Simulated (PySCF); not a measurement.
Isomers of C2H12O2SSi3, one GFN2-xTB conformer each. Single-point energies are computed at PBE0/pcSseg-1 (PySCF, gas phase, no added dispersion term), electronic only.

Task: Rank them by PBE0/pcSseg-1 energy, lowest first (kJ/mol).
A. `[CH3:1][CH2:2][O:3][Si@H:4]([O:5][SiH3:6])[S:7][SiH3:8]` with C1–C2–O3–Si4 -75°, C2–O3–Si4–O5 -48°, O3–Si4–O5–Si6 -71°, O3–Si4–S7–Si8 -8°
B. `CS(=O)(=O)C([SiH3])([SiH3])[SiH3]`
C. `[CH3:1][O:2][Si@@H:3]([SiH2:4][O:5][SiH3:6])[S:7][CH3:8]` with C1–O2–Si3–Si4 -168°, O2–Si3–Si4–O5 -163°, Si3–Si4–O5–Si6 155°, O2–Si3–S7–C8 -164°
D. `[CH3:1][CH2:2][O:3][Si@H:4]([OH:5])[SiH2:6][SiH2:7][SH:8]` with C1–C2–O3–Si4 170°, C2–O3–Si4–O5 -51°, O3–Si4–O5–H -165°, O3–Si4–Si6–Si7 130°, Si4–Si6–Si7–S8 30°

Result: A (0.0), C (140.5), D (147.9), B (628.1).

As drawn, the lowest has an Si–O bond, which the highest lacks; the highest has an Si–C bond and an S=O bond, which the lowest lacks. Neighbours about 10 kJ/mol apart or less (CO[Si@@H]([SiH2]O[SiH3])SC and CCO[Si@H](O)[SiH2][SiH2]S) can change places with a better method, another conformer or zero-point energy. GFN2-xTB itself gives, in the same order: 0.0, 128.7, 304.2, 615.9. Both levels put the same isomer lowest; measured from each level's own lowest isomer, the values differ by up to 156.3 kJ/mol (CCO[Si@H](O)[SiH2][SiH2]S: 304.2 against 147.9).

Task: Which frontier levels, dipoles and rotational constants go with these structures?

Result: 
| SMILES | HOMO (eV, PBE0/pcSseg-1) | LUMO (eV) | dipole (D) | A, B, C (MHz) |
| --- | --- | --- | --- | --- |
| CCO[Si@H](O[SiH3])S[SiH3] | -7.32 | 0.06 | 2.93 | 1035, 773.6, 514.4 |
| CO[Si@@H]([SiH2]O[SiH3])SC | -6.58 | -0.86 | 1.05 | 1489, 544.7, 429.2 |
| CCO[Si@H](O)[SiH2][SiH2]S | -7.37 | -0.78 | 1.27 | 1917, 450.9, 400.5 |
| CS(=O)(=O)C([SiH3])([SiH3])[SiH3] | -8.45 | -0.13 | 3.47 | 1123, 971.4, 959.4 |

Timing: 4 timed runs behind this (PBE0/pcSseg-1 NMR shielding; inputs of 20 atoms) took 42 to 82 s of wall time each, on one thread of Arm Neoverse N1 or Arm Neoverse V2 (where recorded). Some hosts were shared, so the times are rough.
